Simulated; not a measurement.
C₂H₇FSi₃, SMILES F[SiH2]C#C[SiH2][SiH3].

The structure is a stationary point at PBE-D3(BJ)/def2-SVP. This is a generated structure with no PubChem entry under its InChIKey; it may be hypothetical.

Two levels are set side by side: PBE/def2-SVPD and ωB97X-V/def2-SVPD. Energy differences of separate SCF runs at the same geometry; the states with an electron removed or added have multiplicity 2 and 2. Differences are taken from unrounded values.

```tsv
quantity	ωB97X-V
vertical ionisation energy (eV)	10.11
vertical singlet–triplet gap (eV)	4.62
```

### Question
What does PBE give, and how far is it from ωB97X-V? (An estimate is asked for; the answer gives what the named calculation found.)

### Answer

```tsv
quantity	PBE	PBE minus ωB97X-V
vertical ionisation energy (eV)	9.53	-0.57
vertical singlet–triplet gap (eV)	4.29	-0.33
```
